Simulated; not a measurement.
Results of a calculation; reference values are marked as such.
Pa+, 90 electrons, occupied as [Rn] 5f2 7s2. Level of theory: Dirac Kohn-Sham, PBEsol, spin-unpolarised, spherical densities, point nucleus; open shells fill j = l - 1/2 first (a radial shooting solver on a logarithmic mesh with Libxc functionals).

Unscreened Slater integrals over Kohn-Sham orbitals (cm^-1). Large and small components are both included. Empty in this configuration: 5f7/2.

\begin{tabular}{lr}
integral & value \\ \hline
F0(5f5/2,5f5/2) & 131000 \\
F2(5f5/2,5f5/2) & 63490 \\
F4(5f5/2,5f5/2) & 40791 \\
F0(5f5/2,7s1/2) & 65289 \\
G3(5f5/2,7s1/2) & 5544.4 \\
F0(5f5/2,6p3/2) & 112110 \\
F2(5f5/2,6p3/2) & 51605 \\
G2(5f5/2,6p3/2) & 37485 \\
G4(5f5/2,6p3/2) & 27062 \\
F0(5f5/2,6p1/2) & 121760 \\
G2(5f5/2,6p1/2) & 46745 \\
F0(5f5/2,5f7/2) & 129060 \\
F2(5f5/2,5f7/2) & 62415 \\
F4(5f5/2,5f7/2) & 40059 \\
G2(5f5/2,5f7/2) & 62357 \\
G4(5f5/2,5f7/2) & 40030 \\
G6(5f5/2,5f7/2) & 29129 \\
F0(7s1/2,7s1/2) & 52669 \\
F0(7s1/2,6p3/2) & 63604 \\
G1(7s1/2,6p3/2) & 7724.5 \\
F0(7s1/2,6p1/2) & 64673 \\
G1(7s1/2,6p1/2) & 4755.6 \\
F0(7s1/2,5f7/2) & 65049 \\
G3(7s1/2,5f7/2) & 5921.2 \\
F0(6p3/2,6p3/2) & 102870 \\
F2(6p3/2,6p3/2) & 56216 \\
F0(6p3/2,6p1/2) & 108980 \\
G2(6p3/2,6p1/2) & 56428 \\
F0(6p3/2,5f7/2) & 110970 \\
F2(6p3/2,5f7/2) & 51612 \\
G2(6p3/2,5f7/2) & 38297 \\
G4(6p3/2,5f7/2) & 27513 \\
F0(6p1/2,6p1/2) & 116850 \\
F0(6p1/2,5f7/2) & 120310 \\
G4(6p1/2,5f7/2) & 33373 \\
F0(5f7/2,5f7/2) & 127200 \\
F2(5f7/2,5f7/2) & 61424 \\
F4(5f7/2,5f7/2) & 39392 \\
F6(5f7/2,5f7/2) & 28653 \\
\end{tabular}

Timing: the calculation behind this took 0.23 s (wall time) on one thread of Intel Xeon Platinum 8375C. The host was shared, so the time is rough.
